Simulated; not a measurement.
Results of a calculation; reference values are marked as such.
Hs III, 106 electrons, occupied as [Rn] 5f14 6d5 7s1. Level of theory: non-relativistic Kohn-Sham, LB94 model potential, spin-polarised, spherical densities, point nucleus; open shells are filled with parallel spins first (spin-orbit coupling, left out, can overturn this in heavy ions); relativity is left out, which matters for an element this heavy (a radial shooting solver on a logarithmic mesh with Libxc functionals).

Radial electron density D(r) = 4 pi r^2 rho(r):

r (bohr)  D(r) (e/bohr)  spin D(r)
0.001626          21.38   0.000678
0.002221          35.10    0.00110
0.003059          55.59    0.00171
0.004179          81.62    0.00242
0.005709          110.1    0.00302
0.007799          133.1    0.00307
0.01074           141.4    0.00217
0.01467           135.3    0.00126
0.02004           135.1    0.00480
0.0276            164.3     0.0238
0.03771           202.1     0.0716
0.05152           199.9      0.153
0.07038           182.5      0.219
0.09693           205.9      0.140
0.1324            188.8     0.0221
0.1809            151.2      0.300
0.2471            163.6      0.353
0.3403            96.06     0.0149
0.465             64.00      0.849
0.6352            65.16      0.499
0.8678            33.53      0.289
1.195             17.71       2.64
1.633             9.409       3.60
2.23              3.397       2.36
3.072            0.9657      0.906
4.196            0.1868      0.186
5.733           0.01349     0.0135
7.832         0.0002152   0.000215

D(r) has 5 maxima, at r = 0.0106, 0.0432, 0.107, 0.236, 0.559 bohr, and minima at 0.0175, 0.0693, 0.179, 0.440 bohr, inside which lie 1.88, 11.40, 31.68, 62.17 electrons.

Timing: the run behind this took 0.2 s of wall time on one thread (processor not recorded).
